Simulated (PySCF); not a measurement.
## Computed spin Hamiltonian

C5H10ClSi (doublet state).
SMILES with atom numbers: `[CH2:1][C@@H:2]1[CH2:3][C@H:4]([CH2:5][Cl:6])[SiH2:7]1` (hydrogens: H8, H9 on C1; H10 on C2; H11, H12 on C3; H13 on C4; H14, H15 on C5; H16, H17 on Si7)

Cartesian coordinates in Å at the GFN2-xTB level; atoms count from 1:
```
atom  x, y, z in Å
C1    -2.5114   -0.0916    0.2534
C2    -1.3908    0.0689   -0.6133
C3    -0.2697   -0.9782   -0.5442
C4     0.9791   -0.0814   -0.6445
C5     2.1151   -0.4936    0.2636
Cl6    3.3672    0.7792    0.2910
Si7   -0.0079    1.4954   -0.2006
H8    -3.4226    0.4490    0.0793
H9    -2.4029   -0.5872    1.2004
H10   -1.6984    0.2635   -1.6420
H11   -0.3395   -1.7334   -1.3276
H12   -0.2964   -1.4871    0.4198
H13    1.3491   -0.0556   -1.6721
H14    2.6047   -1.4098   -0.0713
H15    1.7788   -0.6163    1.2936
H16    0.0186    1.8551    1.2113
H17    0.1199    2.6353   -1.0984
```

The hyperfine couplings belong to this conformer and change with its torsions.

The calculation used UKS B3LYP, pcH-1 on C Cl H Si, non-relativistic, mean-field spin-orbit, GIAO in PySCF 2.14.0. The structure is a single GFN2-xTB conformer in the gas phase; no vibrational or solvent corrections. Couplings are sensitive to structure, and on GFN2-xTB geometries they can be far from those on DFT ones. No stability test was run, so a lower SCF solution isn't excluded.

```json
{
 "g1, g2, g3": "2.00206, 2.00247, 2.00263",
 "g_iso": "2.00239",
 "Form of g": "rhombic: the two nearest values differ by 28 % of g3 − g1",
 "⟨S²⟩": "0.7552 (exact 0.7500)",
 "α and β electrons": "36, 35",
 "Total energy": "-946.19328 Eh"
}
```

Isotropic coupling and dipolar principal values T1 to T3, in MHz; ρ(0) is the spin density at the nucleus:

```
atom  isotope   a_iso  of which spin–orbit     T1     T2     T3  Mulliken spin population  ρ(0) (bohr⁻³)
  C1      13C    81.7                 -0.1  -73.0  -71.9  144.9                      0.96         0.0728
  C2      13C   -39.1                  0.0   -3.5   -0.3    3.7                     -0.10        -0.0348
  C3      13C    29.3                  0.0   -2.1   -1.3    3.4                      0.02         0.0260
  C4      13C     0.3                  0.0   -1.0   -0.4    1.4                      0.00         0.0003
  C5      13C     1.0                  0.0   -0.3   -0.3    0.6                      0.00         0.0009
 Cl6     35Cl     1.8                  0.0   -0.4   -0.3    0.6                      0.00         0.0040
 Si7     29Si  -203.1                  0.3  -44.7   21.9   22.8                      0.16         0.2289
  H8       1H   -55.2                  0.0  -34.9    0.0   34.9                     -0.04        -0.0124
  H9       1H   -53.5                  0.0  -35.1    0.3   34.8                     -0.04        -0.0120
 H10       1H    59.1                  0.0   -4.1   -3.5    7.6                      0.02         0.0132
 H11       1H    -1.0                  0.0   -2.3   -1.7    4.1                      0.00        -0.0002
 H12       1H    -2.4                  0.0   -3.4   -2.1    5.5                      0.00        -0.0005
 H13       1H     0.0                  0.0   -1.3   -0.8    2.1                      0.00         0.0000
 H14       1H     2.3                  0.0   -0.6   -0.4    1.1                      0.00         0.0005
 H15       1H     0.2                  0.0   -0.9   -0.7    1.6                      0.00         0.0001
 H16       1H    -4.2                  0.0   -3.7   -1.3    5.0                      0.00        -0.0009
 H17       1H    15.0                  0.0   -3.1   -1.0    4.1                      0.01         0.0034
```

Largest spin populations (Mulliken): C1 (+0.96), Si7 (+0.16) and C2 (-0.10). The positive populations add up to 1.18 and the negative ones to -0.18, together 2S = 1. The angles at C1 add up to 358.8°, so it is planar; its axial dipolar tensor and the negative couplings of its protons fit spin in a p orbital normal to that plane.

Under fast tumbling the dipolar parts average out, and these isotropic splittings remain (the largest six): 1 × 1H (H10, I = 1/2, 2 lines) with 2.11 mT, 1 × 1H (H8, I = 1/2, 2 lines) with 1.97 mT, 1 × 1H (H9, I = 1/2, 2 lines) with 1.91 mT, 1 × 1H (H17, I = 1/2, 2 lines) with 0.54 mT, 1 × 1H (H16, I = 1/2, 2 lines) with 0.15 mT and 1 × 1H (H12, I = 1/2, 2 lines) with 0.09 mT.

H8 and H9 aren't averaged: C1 is flat or nearly so (angle sum 359°), and its turn about the short C1–C2 bond (1.43 Å) is taken as slow.

Main isotope only: 35Cl (natural samples also hold 24 % 37Cl, magnetic too, which adds its own pattern).

The 13C coupling of C1 (81.7 MHz) shows only in satellite lines or after enrichment, since that isotope makes up about 1.07 % of natural carbon.

The 29Si coupling of Si7 (-203.1 MHz) shows only in satellite lines or after enrichment, since that isotope makes up about 4.7 % of natural silicon.

Examples of negative spin density at the nucleus (bohr⁻³): C2 (-0.0348), H8 (-0.0124) and H9 (-0.0120).

Hardware: one thread, Arm Neoverse V1 (aarch64), shared host. Cost: 1.9 min of wall time (with the writing of density and orbital grids), 0.98 GiB resident at most.
